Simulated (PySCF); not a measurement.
Heavy-atom effects in Au(SPMe3)Cl (C[P+](C)(C)[S-]->[Au][Cl], C₃H₉AuClPS)

Bonds: Au1-S2, Au1-Cl16, S2-P3, P3-C4, P3-C5, P3-C6. C4 carries H7, H8, H9; C5 carries H10, H11, H12; C6 carries H13, H14, H15.

[PySCF integrals, density fitting: GIAO shieldings; PBE0/pcSseg-1 (x2c-TZVPall-2c with s functions decontracted on Au, pcSseg-1 with s functions decontracted on Cl, pcSseg-1 with s functions decontracted on S, pcSseg-1 with s functions decontracted on P), no solvent, Gaussian nuclear model, PBE0-D3(BJ)/def2-SVP geometry]

Equivalent atoms are averaged.

Isotropic shieldings, SFX2C-1e:
| atoms | σ (ppm) |
| --- | --- |
| Au1 | 6941 |
| Cl16 | 1014.3 |
| S2 | 662.0 |
| P3 | 296.5 |
| C4/C5/C6 | 159.4 |
| H7/H8/H9/H10/H11/H12/H13/H14/H15 | 29.45 |

Q: What does spin–orbit coupling add to each value?

A: 
```
                           atoms  place against the nearest atom past Zn  spin change  σ, full (ppm)
                             Au1                                  itself        +4768          11709
                            Cl16                                  bonded        +19.5         1033.8
                              S2                                  bonded        +24.3          686.3
                              P3                            2 bonds away        +25.9          322.4
                        C4/C5/C6                            3 bonds away         +2.4          161.8
H7/H8/H9/H10/H11/H12/H13/H14/H15                            4 bonds away        +0.03          29.49
```

Spin change: spin–orbit X2C less spin-free X2C; at a heavy nucleus it also holds the spin-dependent field terms, which shield all compounds of the element alike (a few ppm at F already). Among H and C the largest spin change is at C4/C5/C6 (3 bonds away): shielded by 2.4 ppm, so its chemical shift falls against a spin-free estimate.

Q: How much does spin–orbit coupling lower the total energy, and what happens to the HOMO–LUMO gap?

A: With screened-nuclear spin–orbit coupling the energy falls by 512.4 eV, nearly all of it in the cores of the heavy atoms; the gap goes from 6.08 to 5.97 eV.

Run times: of two timed runs behind this (inputs of 16 atoms), the shorter needed 3.9 min of wall time and the longer 15 min, on one thread of Arm Neoverse V2. The hosts were shared, so the times are rough.
